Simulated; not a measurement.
Numerical settings for neutral protactinium, [Rn] 5f2 6d1 7s2. Calculated with a radial shooting solver on a logarithmic mesh with Libxc functionals: non-relativistic Kohn-Sham, BLYP, spin-polarised, spherical densities, point nucleus; open shells are filled with parallel spins first (spin-orbit coupling, left out, can overturn this in heavy ions); relativity is left out, which matters for an element this heavy. The defaults (mesh step 0.008 in ln r, mesh end at 40 bohr or more with all orbitals vanishing there, Anderson mixing 0.5 over 9 steps, residual threshold near 1e-9 with the energy settled to 1e-9 hartree or 1e-11 of itself, here a cap of 78 iterations) give E = -25012.137 hartree and 7s at -3.096 eV in 14 iterations. Run on one thread of a shared host, so times are rough (Arm Neoverse V2): 0.26 s of CPU time, 0.26 s wall, 14 iterations on 2728 mesh points. Changes against that run (0 stands for a change within the tolerance of the run):

| setting | iterations | converged | E (mhartree) | e(7s) (meV) | CPU (s) |
|---|---|---|---|---|---|
| mesh step in ln r 0.05 | 14 | yes | +0.603 | +0.00481 | 0.06 |
| mesh step in ln r 0.02 | 14 | yes | +0.00269 | 0 | 0.11 |
| mesh step in ln r 0.08 | 2 | no | diverged | - | 0.02 |
| mesh end (bohr) 8 | 13 | yes | +36 | +1.06e+03 | 0.23 |
| mesh end (bohr) 3 | 13 | level above zero | +6.92e+03 | +7.41e+04 | 0.22 |
| residual threshold 0.001 | 8 | yes | 0 | -0.667 | 0.19 |
| residual threshold 1e-13 | 40 | yes | 0 | 0 | 0.46 |
| mixing 1.5 | 14 | yes | 0 | 0 | 0.28 |
| linear mixing, mixing 0.5 | 30 | yes | 0 | 0 | 0.45 |
| linear mixing, mixing 0.05 | 78 | no | +0.0551 | -42.3 | 1.2 |
| mixing history 2 | 18 | yes | 0 | 0 | 0.3 |
| iteration cap 5 | 5 | no | +0.00537 | +0.694 | 0.12 |

Settled on a wrong energy, with an occupied level pushed above zero by the early mesh end: mesh end (bohr) 3 (+6.92 hartree). Apart from these: settings that end as converged yet miss the energy by more than 1 mhartree: mesh end (bohr) 8 (+0.036 hartree). A mesh that ends early acts as a hard wall.
